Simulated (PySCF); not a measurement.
The same groups moved round the core (quinoline silyl+mercapto). Gas-phase values, no solvent. One relaxed conformer stands for each flexible species; it need not be the lowest. Strings in code marks are SMILES.

Calculation: PySCF with PBE-D3(BJ)/def2-TZVP // PBE-D3(BJ)/def2-SVP. All candidates: neutral, multiplicity 1. Excitations are Tamm–Dancoff values on a coarser integration grid. The basis has no diffuse functions, so Rydberg states are missing or too high.

```
Property               Result
-------------------  --------
HOMO                 -5.51 eV
T1 excitation (TDA)   2.55 eV
HOMO–LUMO gap         2.77 eV
```

**Question.** Say which member has these values.
A) `[SiH3]c1cc(S)c2ccccc2n1` (C–C–S–H torsion 152°)
B) `[SiH3]c1c(S)ccc2cccnc12` (C–C–S–H torsion 0°)
C) `[SiH3]c1c(S)ccc2ncccc12` (C–C–S–H torsion 159°)
D) `[SiH3]c1cc(S)c2ncccc2c1` (C–C–S–H torsion 180°)

**Answer.** B, `[SiH3]c1c(S)ccc2cccnc12` (C–C–S–H torsion 0°). The others give `[SiH3]c1cc(S)c2ncccc2c1` (C–C–S–H torsion 180°): -5.24 eV, 2.24 eV, 2.44 eV; `[SiH3]c1c(S)ccc2ncccc12` (C–C–S–H torsion 159°): -5.61 eV, 2.66 eV, 2.93 eV; `[SiH3]c1cc(S)c2ccccc2n1` (C–C–S–H torsion 152°): -5.76 eV, 2.62 eV, 2.93 eV
